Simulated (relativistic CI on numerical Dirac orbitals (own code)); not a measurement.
## Bk33+: sensitivity of the levels to the model

Base calculation: Dirac-Coulomb-Breit CI, orbitals from a KLI potential per configuration, a model potential for QED, unscaled Slater integrals.

Configurations in the expansion (outside the closed core [Kr] 4d10): 4f¹⁴5s²5p², 4f¹⁴5s5p³, 4f¹⁴5s²5p5d, 4f¹⁴5p⁴, 4f¹⁴5s²5d², 4f¹⁴5s5p²5d, 4f¹⁴5s²5p5f, 4f¹⁴5s²5p5g, 4f¹⁴5p²5d², 4f¹⁴5s5p²5f, 4f¹⁴5s²5f², 4f¹²5s²5p⁴, 4f¹³5s²5p³, 4f¹⁴5p³5d, 4f¹³5s5p⁴, 4f¹⁴5s5p5d², 4f¹⁴5s5p²5g, 4f¹⁴5s²5d5f, 4f¹⁴5s²5p6s, 4f¹⁴5s²5d6s, 4f¹⁴5s²5g², 4f¹⁴5p²5f², 4f¹⁴5s²5p6p, 4f¹⁴5p³5f, 4f¹⁴5s²5d5g, 4f¹⁴5s5p5d5f, 4f¹³5s5p³5d, 4f¹⁴5p³6s, 4f¹³5s²5p²5d, 4f¹³5s²5p5d², 4f¹⁴5s5p5d6s, 4f¹⁴5s5p²6s, 4f¹⁴5s²5f6s, 4f¹⁴5s²5p6d, 4f¹⁴5p²5g², 4f¹⁴5s²6s². Levels of other configurations are missing.

Variants: (1) one mean potential for all configurations. Shifts of the energy above 4f¹⁴5s²5p² ³P0, in cm⁻¹, for the lowest level and the first level of each name with at least 55 % of one term (blank where a level changes its place among those of its configuration and J or its character, or is not in the variant):

```
           Level     Base  Δ(1)
  4f¹⁴5s²5p² ³P0        0     0
  4f¹⁴5s²5p² ³P1   780038  -129
  4f¹⁴5s²5p² ¹D2   803860  -130
  4f¹⁴5s²5p² ³P2  1602684  -262
  4f¹⁴5s²5p² ¹S0  1654856  -273
4f¹⁴5s²5p5d ³F°2  1753781  -752
  4f¹⁴5s5p³ ³D°3  2214144  -386
  4f¹⁴5s5p³ ³P°0  2243308  -397
  4f¹⁴5s5p³ ¹D°2  2298541  -404
4f¹⁴5s²5p5d ³P°1  2630951  -704
4f¹⁴5s²5p5d ³P°0  2631139  -706
4f¹⁴5s²5p5d ³F°4  2710394  -725
4f¹⁴5s²5p5d ³D°3  2817625  -704
4f¹⁴5s²5p5d ¹P°1  2829761  -701
```

At this charge energies of transitions that change n are usually good to better than 1 %, and those within a shell (Δn = 0) to a few per cent.

Ionisation energy from the two ground configurations alone: base 1197.45 eV. The NIST ASD value (theoretical) is 1200 eV.

LS names give the leading component of a level, which can be under half, so a name can repeat, a term be missing and a line seem to break the LS rules.

Timing: of two timed runs behind this, the shorter took 2.7 s of wall time and the longer 4.5 s, on one thread (processor not recorded).
